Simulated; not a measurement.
Reactions of C₄H₈S, SMILES `C=CC(C)S`.

Isolated molecules relaxed with PBE0-D4/def2-TZVP; ΔE leaves out vibrations. CCSD(T)/CBS adds triple-zeta CCSD(T) − MP2 to the extrapolated MP2 energy (def2 sets, frozen cores). This one scheme is used for every species, atoms too. Functionals use def2-TZVPP. Open shells (•) are unrestricted, without spin–orbit coupling. Spin–orbit coupling would lower the free atoms: a little for C, S. def2 core potentials past Kr. Bonds to In are less sure, by a few kJ/mol each and by 10 to 20 or more in all where they break to atoms, as the def2 sets lack core-valence functions. Each species was taken in one conformer, which may not be the lowest.

```
                                                                          reaction  CCSD(T)/CBS(def2) (kJ/mol)
                                               `C=CC(C)S` + H–F → `C=CC(F)S` + CH₄                          38
                                         `C=CC(C)S` + `C=CCS` → `C=CCSC=C` + `CCS`                           ?
`C=CC(C)S` + `C[N](C)[In]([OH])[O][SiH3]` → `C[O][In]([O][SiH3])[N](C)C` + `C=CCS`                          74
                                                     `C=CC(C)S` → 4 C• + 8 H• + S•                        5076
                   `C=CC(C)S` + `F[SiH](F)S[SiH3]` → `C=C[SiH2]S[SiH](F)F` + `CCS`                         -33
                                               `C=CC(C)S` + NH₃ → `CC(N)S` + `C=C`                           ?
                                                   `C=CC(C)S` + H₂ → `C=CCC` + H₂S                         -62
                                          `C=CC(C)S` → `[CH2]` (triplet) + `C=CCS`                           ?
                                               `C=CC(C)S` + H–F → `CC(F)S` + `C=C`                          51
                                                   `C=CC(C)S` + H₂ → `C=CCS` + CH₄                         -57
```

Task: Fill in the missing values. (Estimate.)

Result: the program gave: `C=CC(C)S` + `C=CCS` → `C=CCSC=C` + `CCS`: +0.7 kJ/mol; `C=CC(C)S` + NH₃ → `CC(N)S` + `C=C`: +47.8 kJ/mol; `C=CC(C)S` → `[CH2]` (triplet) + `C=CCS`: +446.4 kJ/mol.

Largest T1 diagnostic: 0.015, for `C[O][In]([O][SiH3])[N](C)C`.

Wall-clock times of runs on species here (2 to 20 atoms): PBE0-D4/def2-TZVPP single point (19 runs), 0.05 to 7 s each on 2 to 4 threads, plus one NVIDIA H100 GPU for 4 of the runs; PBE0-D4/def2-TZVP vibrational analysis (12 runs), 0.15 s to 4.3 min each on 2 to 4 threads; CCSD(T)/def2-TZVPP single point (19 runs), 0.1 s to 7.8 min each on 2 to 4 threads, plus one NVIDIA H100 GPU for 4 of the runs; PBE0-D4/def2-TZVP relaxation (19 runs), 0.15 to 80 s each on 2 to 4 threads, plus one NVIDIA H100 GPU for 4 of the runs. They ran on various AMD EPYC, Arm Neoverse and Intel Xeon processors (where recorded). Some hosts and some GPUs were shared with other jobs. The program was a development build.
